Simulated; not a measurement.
Reactions of CH8Si2Te (`C[SiH2][Te][SiH3]`).

Computed with an electronic-structure code on PBE0-D4/def2-TZVP structures; ΔE is electronic, products minus reactants. CCSD(T)/CBS adds triple-zeta CCSD(T) − MP2 to the extrapolated MP2 energy (def2 sets, frozen cores). This one scheme is used for every species. Double bonds are as drawn, so ΔE can hold a change between cis and trans. DFT in def2-TZVPP. B3LYP here is the variant with VWN-RPA as its local correlation; programs differ in this. def2 core potentials past Kr. For Br, In, Se, Te outer-core shells are correlated without core-valence functions, which leaves a few kJ/mol of doubt a bond. Scalar relativity is left out up to krypton. One conformer a species, not always the lowest.

```
                                                                                         reaction  B3LYP-D4 (kJ/mol)  CCSD(T)/CBS(def2) (kJ/mol)
                                          `C[SiH2][Te][SiH3]` + `OBO` → `C[SiH2][Te]B(O)O` + SiH₄                 27                          26
                                       `C[SiH2][Te][SiH3]` + `BBr` → `C[SiH2]BBr` + `[SiH3][TeH]`                 82                          86
                                                 `C[SiH2][Te][SiH3]` + H₂ → `C[SiH2][TeH]` + SiH₄                 40                          46
                `C[SiH2][Te][SiH3]` + `[NH2][AlH][SeH]` → `[SiH3][NH][AlH][SeH]` + `C[SiH2][TeH]`                  8                          11
                                     `C[SiH2][Te][SiH3]` + `OBO` → `C[SiH2]B(O)O` + `[SiH3][TeH]`                101                         106
                                        `C[SiH2][Te][SiH3]` + `C=O` → `O=C[Te][SiH3]` + `C[SiH3]`                 58                          71
                                     `C[SiH2][Te][SiH3]` + `BNC` → `BN(C)[SiH2]C` + `[SiH3][TeH]`                 29                          30
                                            `C[SiH2][Te][SiH3]` + `C=C` → `C=C[Te][SiH2]C` + SiH₄                 92                          95
                             `C[SiH2][Te][SiH3]` + `C/C=N/C` → `C/N=C(\C)[SiH3]` + `C[SiH2][TeH]`                 89                          92
`C[SiH2][Te][SiH3]` + `[OH][In]([Cl])[O][SiH3]` → `[SiH3][O][In]([Cl])[O][SiH3]` + `C[SiH2][TeH]`                -38                         -35
```

Largest T1 diagnostic: 0.016, for `O=C[Te][SiH3]`.

Wall times of runs on species here (2 to 15 atoms): PBE0-D4/def2-TZVPP single point (23 runs), 0.05 to 18 s each on 2 to 4 threads, plus one NVIDIA H100 GPU for 2 of the runs; B3LYP-D4/def2-TZVPP single point (23 runs), 0.1 to 25 s each on 2 to 4 threads, plus one NVIDIA H100 GPU for 2 of the runs; CCSD(T)/def2-TZVPP single point (23 runs), 0.1 s to 13 min each on 2 to 4 threads, plus one NVIDIA H100 GPU for 3 of the runs; PBE0-D4/def2-TZVP vibrational analysis (15 runs), 0.15 s to 4.5 min each on 2 to 4 threads, plus one NVIDIA H100 GPU for one of the runs. They ran on various AMD EPYC, Arm Neoverse and Intel Xeon processors (where recorded). Some hosts and some GPUs were shared, and the program was a development build.
